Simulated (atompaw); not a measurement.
**Pseudopotential generation for chlorine (Cl): PAW (atompaw), PBE, scalar-relativistic.**

chlorine, PAW, made with atompaw 4.2.0.5 (PBE, scalar-relativistic). Core [Ne], reference 3s1.75 3p5.25. Waves: 3s (bound); 3s channel at -1.1 Ry; 3p (bound); 3p channel at 1.1 Ry; 3d channel at 0.35 Ry; 3d channel at 1.55 Ry. Local part: troulliermartins scheme with l = 3 at 1 Ry, radius 1.00 bohr. Core correction: smooth core density matched at 1.15 bohr. Augmentation charge: gaussian compensation charge, radius 1.35 bohr; PAW radius 1.50 bohr; waves and projectors: bloechl.

All-electron outer shells of the reference configuration (PBE, scalar-relativistic, ld1.x):

| shell | level (eV) | outermost node (bohr) | outermost maximum (bohr) |
| --- | --- | --- | --- |
| 2s | -253.05 | 0.12 | 0.36 |
| 2p | -191.97 | – | 0.30 |
| 3s | -20.86 | 0.55 | 1.27 |
| 3p | -8.73 | 0.53 | 1.43 |

(1) Does the generator finish with these settings?

Answers

(1) No. atompaw 4.2.0.5 stopped with "atompaw: The overlap operator has at least one negative eigenvalue!": the overlap operator built from these waves and projectors is not positive definite.

The atompaw run behind this lasted 1.6 s of wall time on one thread (processor not recorded).
